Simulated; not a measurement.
Cartesian coordinates in Å:
```
C 0.528 -0.023 -1.900
Sc -0.099 0.498 0.139
C -0.339 -1.147 1.574
O -0.389 2.266 0.635
H -0.207 0.273 -2.661
H 1.471 0.460 -2.190
H 0.678 -1.106 -2.005
H -1.180 -1.021 2.267
H 0.557 -1.267 2.201
H -0.482 -2.105 1.056
H -0.538 3.173 0.885
```

Total charge 0; spin multiplicity 1.

(1) List the B3LYP/def2-TZVPP orbital energies in eV (the Gaussian-basis code of the program). (Estimate.)

## Answers

(1) Computed: Occupied: -4400.15, -520.00, -479.41, -395.74, -395.61, -395.60, -275.25, -275.25, -57.04, -35.37, -35.21, -34.85, -25.82, -17.64, -17.54, -13.11, -10.19, -10.08, -10.07, -10.00, -8.90, -8.81, -6.90, -6.32. Lowest empty: -2.09, -1.15, -0.84, -0.10, 0.14, 0.51, 0.58, 1.00.

B3LYP here is the variant with VWN-RPA as its local correlation; programs differ in this.
